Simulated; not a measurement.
`N[CH2][SbH][CH]=O`, charge 0, multiplicity 1.

(1) Give a relaxed structure at PBE0-D4/def2-TZVP. (An estimate is asked.)

Answers

(1) The calculation gave: 
```xyz
11

N    -1.3068    0.1050   -1.0937
C    -0.9118   -0.7383    0.0142
Sb    1.2170   -1.0999   -0.2285
C     1.6719    1.0018    0.2814
O     0.8916    1.9011    0.1403
H    -0.9810    1.0519   -0.9431
H    -2.3131    0.1302   -1.1991
H    -1.4064   -1.7084   -0.0572
H    -1.0930   -0.3305    1.0155
H     1.5336   -1.5235    1.4061
H     2.6981    1.2106    0.6641
```
This is one stationary point; other conformers may exist.

Wall-clock time of a run on this molecule (11 atoms): PBE0-D4/def2-TZVP relaxation, 58 s. It ran on 4 threads of Arm Neoverse V1. The host was shared, so the time is rough. The program was a development build.
